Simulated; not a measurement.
Consider the redistribution: `Cl[SiH2]C#C[SiH2]Cl` + `CN([SiH2]F)[SiH2]Cl` → `CN([SiH2]Cl)[SiH2]Cl` + `F[SiH2]C#C[SiH2]Cl`.

Isolated molecules relaxed with PBE0-D4/def2-TZVP; ΔE leaves out vibrations. CBS: MP2 limit from def2 TZ/QZ plus the TZ coupled-cluster correction, frozen cores. DFT in def2-TZVPP. B3LYP here is the variant with VWN-RPA as its local correlation; programs differ in this. One conformer a species, not always the lowest.

Q: Is it downhill or uphill in electronic energy at CCSD(T)/CBS, and by how much? (An estimate is asked.)

A: The calculation gave: Uphill: ΔE = +0.04 eV.

Q: What do these levels give: PBE-D4, r2SCAN-D4, B3LYP, HF/def2-QZVPP, MP2/def2-QZVPP, MP2/CBS(def2)? (An estimate is asked.)

A: the program gave: PBE-D4 0.04, r2SCAN-D4 0.04, B3LYP 0.05, HF/def2-QZVPP 0.03, MP2/def2-QZVPP 0.04, MP2/CBS(def2) 0.04 eV.

Largest T1 diagnostic among the species: 0.012.

Wall-clock times of runs on species here: PBE0-D4/def2-TZVP vibrational analysis (2 runs), 4 min each. They ran on 4 threads of Intel Xeon Platinum 8259CL (where recorded). Some shared hosts; development build.
